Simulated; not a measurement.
Reactions of `CN[SiH2]F`.

Gas-phase electronic energies from the program, PBE0-D4/def2-TZVP geometries. CBS: MP2 limit from def2 TZ/QZ plus the TZ coupled-cluster correction, frozen cores. This one scheme is used for every species. No spin–orbit coupling; open shells (•) take unrestricted orbitals. Elements past krypton have def2 core potentials. For Ge, I, Sn outer-core shells are correlated without core-valence functions, which leaves a few kJ/mol of doubt a bond. Scalar relativity is left out up to krypton. Each species was taken in one conformer, which may not be the lowest.

Order these by ΔE at CCSD(T)/CBS, lowest first. (An estimate is asked.)
A. `CN[SiH2]F` + `F[C](F)F`• → `C[N][SiH2]F`• + trifluoromethane
B. `CN[SiH2]F` + `[SnH3][CH]1C[SiH2]1` → `F[SiH2]C1C[SiH2]1` + `C[NH][SnH3]`
C. `CN[SiH2]F` + CH₃OH → `CN[SiH2]OC` + H–F
D. `CN[SiH2]F` + HI → `F[SiH2]I` + CH₃NH₂
E. `CN[SiH2]F` + `CN([SiH3])[SiH](O)O` → `CN([SiH3])[SiH2]F` + `CN[SiH](O)O`
F. `CN[SiH2]F` + `[CH3][AlH][CH3]` → `CN[SiH3]` + `[CH3][AlH][CH2]F`
G. `CN[SiH2]F` + `C=C[SiH](F)[GeH3]` → `C=C[SiH](F)[SiH2]F` + `C[NH][GeH3]`

D (-0.13 eV), E (-0.02 eV), A (+0.07 eV), C (+0.47 eV), B (+0.60 eV), G (+1.11 eV), F (+2.92 eV).

Largest T1 diagnostic: 0.015, for `C[N][SiH2]F`•.

Wall times of runs on species here: PBE0-D4/def2-TZVP vibrational analysis (15 runs), 1.2 s to 3.2 min each. They ran on 2 to 4 threads of AMD EPYC 7R13 or Arm Neoverse V2 (where recorded), plus one NVIDIA H100 GPU for one of the runs. Some shared hosts and GPUs; development build.
